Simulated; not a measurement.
Relaxation path of C2H7ClSi (intended: SMILES C[C@@H]([SiH3])Cl) (H10 moved onto C1). Level of theory: PBE0/def2-TZVP, restricted as run.

SMILES: [C@H]([SiH3])(Cl)C
```xyz
11

C     -1.0055    -0.7120     0.2071
C     -0.2339     0.5049    -0.2909
Si     1.6130     0.2023    -0.2047
Cl    -0.6861     0.8670    -1.9755
H     -0.7383    -0.9304     1.2632
H     -0.7780    -1.6023    -0.4179
H     -2.0965    -0.5107     0.1579
H     -0.4800     1.3830     0.3425
H      1.9991    -0.0752     1.1867
H      0.0789    -0.5223     0.4136
H      2.3273     1.3956    -0.6819
```
Charge 0, spin multiplicity 1.

Energy above the end point at the optimiser's evaluations (trial steps that it rejected included):

| evaluation | kcal/mol |
|---|---|
| 1 | 103.28 |
| 2 | 76.79 |
| 3 | 58.80 |
| 4 | 38.02 |
| 5 | 17.57 |
| 6 | 7.53 |
| 7 | 3.41 |
| 8 | 1.68 |
| 9 | 0.43 |
| 10 | 0.18 |
| 11 | 0.06 |
| 12 | 0.03 |
| 13 | 0.01 |
| 14 | 0.00 |
| 15 | 0.00 |
| 16 | 0.00 |
| 17 | 0.00 |
| 18 | 0.00 |
| 19 | 0.00 |

Distances along the way (Å):

```csv
evaluation,Si3–H10,C2–Si3,C2–H10
1,1.81,1.87,1.28
4,1.76,2.29,1.15
8,1.91,2.93,1.17
11,2.02,2.88,1.12
15,2.01,2.88,1.12
19,2.01,2.88,1.12
```

Outcome: it ends as a unit of C2H5Cl + H2Si held by a long Si3···H10 bond of 2.01 Å, SMILES CCCl.[SiH2]; minimum (C1). Another start of this set ends 51.0 kcal/mol lower at this level (the intended structure, SMILES C[C@@H]([SiH3])Cl; C1).
